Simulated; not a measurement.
## Molecular dynamics of BBrFH$_{3}$

Input:

```yaml
crystal:
  periodic: [false, false, false]
  atoms:
    - { symbol: B, position_ang: [0.010193, -0.174065, 0.039596] }
    - { symbol: F, position_ang: [0.006957, 0.125723, 1.548954] }
    - { symbol: H, position_ang: [1.063119, 0.108129, -0.45325] }
    - { symbol: H, position_ang: [-1.062865, 0.039636, -0.444202] }
    - { symbol: Br, position_ang: [0.082024, -2.335095, 0.559892] }
    - { symbol: H, position_ang: [0.04527, -1.047526, 1.67131] }
basis:
  gaussian: { orbitals: def2-SVP }
hamiltonian:
  xc: b3lyp
md:
  timestep: 0.5
  n_steps: 200
  ensemble: nve
  temperature: 300.0
  initial_velocities: maxwell_boltzmann
  seed: 7465
```

Run as:

```bash
$ dft run input.yaml --threads 2 --pin off --max-ram 3072MiB --backend cpu --events-out ev --progress --plain --runs-dir out
```

It starts at the highest image of a converged band, a first-order saddle point between two minima.

Output, in part (one step line in 7, the closing report, with atoms numbered from 0):

```
md step     0: t =     0.00 fs  T =   300.0 K  F+E_penalty+E_count = -73478.13632297 eV  E_kin = 0.155112 eV  conserved = -73477.98121097 eV  (24 SCF iters)
md step     7: t =     3.50 fs  T =   180.2 K  F+E_penalty+E_count = -73478.07389850 eV  E_kin = 0.093187 eV  conserved = -73477.98071138 eV  (29 SCF iters)
md step    14: t =     7.00 fs  T =   127.4 K  F+E_penalty+E_count = -73478.04664074 eV  E_kin = 0.065888 eV  conserved = -73477.98075242 eV  (30 SCF iters)
md step    21: t =    10.50 fs  T =   214.9 K  F+E_penalty+E_count = -73478.09213485 eV  E_kin = 0.111125 eV  conserved = -73477.98100993 eV  (29 SCF iters)
md step    28: t =    14.00 fs  T =   277.9 K  F+E_penalty+E_count = -73478.12447118 eV  E_kin = 0.143674 eV  conserved = -73477.98079671 eV  (29 SCF iters)
md step    35: t =    17.50 fs  T =   319.5 K  F+E_penalty+E_count = -73478.14634247 eV  E_kin = 0.165204 eV  conserved = -73477.98113827 eV  (30 SCF iters)
md step    42: t =    21.00 fs  T =   290.0 K  F+E_penalty+E_count = -73478.13064770 eV  E_kin = 0.149936 eV  conserved = -73477.98071159 eV  (30 SCF iters)
md step    49: t =    24.50 fs  T =   436.9 K  F+E_penalty+E_count = -73478.20666581 eV  E_kin = 0.225909 eV  conserved = -73477.98075674 eV  (30 SCF iters)
md step    56: t =    28.00 fs  T =   597.0 K  F+E_penalty+E_count = -73478.28982137 eV  E_kin = 0.308672 eV  conserved = -73477.98114978 eV  (28 SCF iters)
md step    63: t =    31.50 fs  T =   581.9 K  F+E_penalty+E_count = -73478.28192280 eV  E_kin = 0.300849 eV  conserved = -73477.98107388 eV  (28 SCF iters)
md step    70: t =    35.00 fs  T =   439.8 K  F+E_penalty+E_count = -73478.20777006 eV  E_kin = 0.227411 eV  conserved = -73477.98035924 eV  (30 SCF iters)
md step    77: t =    38.50 fs  T =   467.9 K  F+E_penalty+E_count = -73478.22277186 eV  E_kin = 0.241909 eV  conserved = -73477.98086254 eV  (30 SCF iters)
md step    84: t =    42.00 fs  T =   623.7 K  F+E_penalty+E_count = -73478.30444788 eV  E_kin = 0.322493 eV  conserved = -73477.98195439 eV  (29 SCF iters)
md step    91: t =    45.50 fs  T =   554.5 K  F+E_penalty+E_count = -73478.26800499 eV  E_kin = 0.286716 eV  conserved = -73477.98128853 eV  (30 SCF iters)
md step    98: t =    49.00 fs  T =   517.2 K  F+E_penalty+E_count = -73478.24808231 eV  E_kin = 0.267391 eV  conserved = -73477.98069155 eV  (30 SCF iters)
md step   105: t =    52.50 fs  T =   535.7 K  F+E_penalty+E_count = -73478.25722456 eV  E_kin = 0.276975 eV  conserved = -73477.98024946 eV  (29 SCF iters)
md step   112: t =    56.00 fs  T =   658.0 K  F+E_penalty+E_count = -73478.32136027 eV  E_kin = 0.340230 eV  conserved = -73477.98113025 eV  (29 SCF iters)
md step   119: t =    59.50 fs  T =   636.2 K  F+E_penalty+E_count = -73478.31092664 eV  E_kin = 0.328967 eV  conserved = -73477.98196014 eV  (27 SCF iters)
md step   126: t =    63.00 fs  T =   524.0 K  F+E_penalty+E_count = -73478.25275905 eV  E_kin = 0.270911 eV  conserved = -73477.98184788 eV  (28 SCF iters)
md step   133: t =    66.50 fs  T =   486.3 K  F+E_penalty+E_count = -73478.23246997 eV  E_kin = 0.251425 eV  conserved = -73477.98104469 eV  (29 SCF iters)
md step   140: t =    70.00 fs  T =   511.3 K  F+E_penalty+E_count = -73478.24472274 eV  E_kin = 0.264356 eV  conserved = -73477.98036668 eV  (25 SCF iters)
md step   147: t =    73.50 fs  T =   548.5 K  F+E_penalty+E_count = -73478.26419946 eV  E_kin = 0.283573 eV  conserved = -73477.98062612 eV  (29 SCF iters)
md step   154: t =    77.00 fs  T =   539.7 K  F+E_penalty+E_count = -73478.26017229 eV  E_kin = 0.279023 eV  conserved = -73477.98114974 eV  (28 SCF iters)
md step   161: t =    80.50 fs  T =   570.9 K  F+E_penalty+E_count = -73478.27667504 eV  E_kin = 0.295182 eV  conserved = -73477.98149300 eV  (28 SCF iters)
md step   168: t =    84.00 fs  T =   633.2 K  F+E_penalty+E_count = -73478.30925508 eV  E_kin = 0.327388 eV  conserved = -73477.98186739 eV  (29 SCF iters)
md step   175: t =    87.50 fs  T =   563.2 K  F+E_penalty+E_count = -73478.27277545 eV  E_kin = 0.291214 eV  conserved = -73477.98156191 eV  (24 SCF iters)
md step   182: t =    91.00 fs  T =   388.2 K  F+E_penalty+E_count = -73478.18133346 eV  E_kin = 0.200731 eV  conserved = -73477.98060265 eV  (29 SCF iters)
md step   189: t =    94.50 fs  T =   332.5 K  F+E_penalty+E_count = -73478.15204534 eV  E_kin = 0.171897 eV  conserved = -73477.98014788 eV  (29 SCF iters)
md step   196: t =    98.00 fs  T =   440.6 K  F+E_penalty+E_count = -73478.20853768 eV  E_kin = 0.227790 eV  conserved = -73477.98074755 eV  (30 SCF iters)
md step   200: t =   100.00 fs  T =   503.6 K  F+E_penalty+E_count = -73478.24150063 eV  E_kin = 0.260372 eV  conserved = -73477.98112820 eV  (25 SCF iters)
Total energy: -73478.24170386 eV, -2700.2755772758 hartree
Atom 0 at     0.032879    -0.680898    -0.236477 Å, force    -1.274469     0.750619    -0.523636 eV/Å
Atom 1 at    -0.010820     0.798072     2.081214 Å, force     0.037536    -1.579607     0.162909 eV/Å
Atom 2 at     1.052851    -0.149554    -0.510664 Å, force     0.318598     0.173745    -0.045547 eV/Å
Atom 3 at    -1.092813    -0.230091    -0.487000 Å, force     0.865178    -0.240619     0.181646 eV/Å
Atom 4 at     0.084180    -2.431203     0.464326 Å, force     0.083053    -0.515657     0.385566 eV/Å
Atom 5 at     0.006376    -0.138409     2.275873 Å, force    -0.029895     1.411519    -0.160936 eV/Å
Dipole moment:     0.016342    -0.246975     0.064482 e Å
```

All steps were run. The conserved energy stayed within 0.18 meV per atom of its start (net change 0.014 meV per atom), so the integration is sound. The kinetic energy rose, since the run started high on the potential surface and went downhill. It ends in pieces (BBrH2 + FH), so much of that is their flight and rotation, not heat. A run of 0.1 ps of so small a system gives no equilibrium averages. The orbitals stay closed-shell, which can raise the energy where a bond breaks towards radicals; this wasn't checked here.

Between its relaxed ends the band would form B1–Br5, F2–H6 and break B1–F2, Br5–H6. These pairs go: B1–Br5 2.22 → 1.89 Å, F2–H6 1.18 → 0.96 Å, B1–F2 1.54 → 2.75 Å, Br5–H6 1.70 → 2.92 Å. In the last frame they stand as after the step (other bonds may differ from the relaxed reactants and products). It ends as BBrH2 + FH. Pairs count as bonded within 1.25 times the sum of covalent radii (0.12 Å more for H–H).

Last frame:

```xyz
6
Properties=species:S:1:pos:R:3
B 0.033 -0.681 -0.236
F -0.011 0.798 2.081
H 1.053 -0.150 -0.511
H -1.093 -0.230 -0.487
Br 0.084 -2.431 0.464
H 0.006 -0.138 2.276
```

Run time: 3.5 min on 2 threads of Arm Neoverse V2 (shared host), peak memory 0.17 GiB.
